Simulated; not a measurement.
A made-up structure of CH$_{3}$BClSi (charge -1), closed shell:

Cl1  (-2.213, -0.786, 0.623)
B2  (-0.596, -0.560, -0.142)
C3  (0.688, -0.234, 0.538)
Si4  (0.383, 0.435, -1.489)
H5  (-0.977, -1.541, -0.606)
H6  (0.743, 0.288, 1.498)
H7  (-0.623, 1.592, -1.312)
(Å)

It is relaxed with PBE-D4/def2-SVPD and then PBE0-D4/def2-TZVPD. Atoms count as bonded within 1.22 times the sum of their covalent radii (H–H: 0.88 Å). The end point is not checked to be a true minimum.

(1) Does its bonding change? (A judgement: the text doesn't fix the answer.)

Answers

(1) By the calculation: Yes. Formed: none; broken: B2–Si4.

Where it ends: The first stage lowers the energy by 3.58 eV in 14 steps. It ends as CH₃BClSi ([SiH][CH][BH][Cl]), total charge -1:
| atom | x (Å) | y (Å) | z (Å) |
| --- | --- | --- | --- |
| Cl1 | -1.7332 | -1.6827 | 1.6399 |
| B2 | -0.9496 | -1.0657 | 0.0932 |
| C3 | -0.2342 | 0.2184 | 0.0236 |
| Si4 | 0.4715 | 0.6694 | -1.5632 |
| H5 | -1.1027 | -1.8366 | -0.8156 |
| H6 | -0.1497 | 0.8495 | 0.9088 |
| H7 | 1.1026 | 2.0421 | -1.1770 |

Labels in which every atom is bracketed show which atoms are joined, not bond orders.

For scale, one of the runs: PBE0-D4/def2-TZVPD relaxation, 190 basis functions, launched by `dft run in.yaml --threads 2 --pin off --events-out ev --progress --plain --max-ram 4352MiB`. Hardware: 2 CPU threads of an Intel Xeon Platinum 8259CL, shared host. Wall time about 51 s.
